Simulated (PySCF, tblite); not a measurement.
Compound: C2H7OP2Si2 (doublet state).
Geometry (GFN2-xTB, Å), atoms numbered from 1 in this order:
```
atom  x, y, z in Å
C1    -2.4766   -0.6693    0.1080
C2    -1.0145   -0.6403   -0.2043
O3    -0.3208   -1.6280   -0.2753
Si4   -0.1128    1.0479   -0.4425
P5     1.0081    1.6482    1.3768
Si6    2.3837   -0.0333    0.7961
P7     1.7004    0.0441   -1.3673
H8    -2.8192   -1.6829    0.3055
H9    -2.6691   -0.0327    0.9689
H10   -3.0205   -0.2551   -0.7386
H11   -0.9082    2.0505   -1.1531
H12    2.0742   -1.3704    1.2927
H13    3.7949    0.3042    0.9838
H14    2.3798    1.2166   -1.6728
```

Jobs on this species (14 atoms, 85 electrons) with PySCF (density fitting) and tblite. Hardware of each: one thread of an Arm Neoverse V1 (shared host). The host was shared with other jobs, so the times are rough.

```
                                                           level and settings                                                               work  basis functions  SCF cycles  wall time
                                                                     GFN2-xTB                                                  L-BFGS relaxation                –           –          –
UKS B3LYP, pcH-1 on C H O P Si, non-relativistic, mean-field spin-orbit, GIAO  unrestricted SCF, g, hyperfine, density and orbital grids written              285          16    2.4 min
                                                                     GFN2-xTB                                      Hessian by finite differences                –           –          –
```

**Question.** Fill in the missing figures.

**Answer.** 
